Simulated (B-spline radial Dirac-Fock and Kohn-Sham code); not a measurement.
## Dipole and non-dipole photoemission parameters of Sg 6p3/2

System: atomic seaborgium, [Rn] 5f14 6d4 7s2 (predicted ground configuration); threshold 39.22 eV (orbital energy of the model). Model: Dirac-Hartree-Slater photoionisation with a Latter tail; cross sections with all multipoles, angular parameters from the dipole term and its interference with E2. Program: a B-spline atomic structure program.

For linearly polarised light dσ/dΩ = σ/(4π) [1 + β P₂(cos θ) + (δ + γ cos²θ) sin θ cos φ], with θ from the polarisation vector and φ the angle between the beam and the projection of the electron momentum on the plane normal to the polarisation.

| hν (eV) | σ (kb) | β | γ | δ |
| --- | --- | --- | --- | --- |
| 52.2 | 3710 | 1.876 | -0.062 | 0.007 |
| 59.3 | 2450 | 1.942 | 0.015 | 0.006 |
| 60 | 2350 | 1.942 | 0.024 | 0.006 |
| 79.4 | ? | ? | ? | ? |
| 90.9 | 619 | 1.404 | 0.324 | -0.021 |
| 168 | 151 | -0.125 | 0.161 | -0.009 |
| 200 | 114 | -0.344 | 0.048 | 0.009 |
| 217 | 101 | -0.393 | 0.005 | 0.017 |
| 363 | 52.5 | -0.212 | -0.063 | 0.053 |
| 371 | 51.1 | -0.194 | -0.059 | 0.054 |
| 527 | 33.3 | 0.132 | 0.058 | 0.055 |
| 539 | 32.3 | 0.154 | 0.068 | 0.055 |
| 600 | 28.3 | 0.256 | 0.114 | 0.052 |
| 800 | 19.5 | 0.520 | 0.237 | 0.040 |
| 840 | 18.3 | 0.563 | 0.257 | 0.038 |
| 893 | 16.8 | 0.615 | 0.279 | 0.034 |
| 1460 | 8.31 | 0.981 | 0.376 | 0.008 |
| 1770 | 6.18 | 1.101 | 0.366 | -0.001 |
| 1950 | 5.30 | 1.156 | 0.350 | -0.005 |
| 2530 | 3.46 | 1.292 | 0.275 | -0.011 |
| 2770 | 2.97 | 1.334 | 0.241 | -0.013 |
| 2984.4 | 2.61 | 1.367 | 0.210 | -0.013 |
| 4000 | 1.56 | 1.484 | 0.086 | -0.010 |
| 4150 | 1.46 | 1.497 | 0.071 | -0.009 |
| 6000 | 0.732 | 1.612 | -0.036 | 0.002 |
| 10300 | 0.244 | 1.729 | 0.076 | 0.029 |
| 11000 | 0.212 | 1.740 | 0.120 | 0.032 |
| 12700 | 0.155 | 1.760 | 0.243 | 0.039 |
| 15000 | 0.107 | 1.777 | 0.434 | 0.047 |

Q: Give the values at 79.4 eV.

A: σ = 943 kb, β = 1.681, γ = 0.245, δ = -0.012.

Values without a named source are computed, but for edge energies of neutral atoms, which are taken from tables.
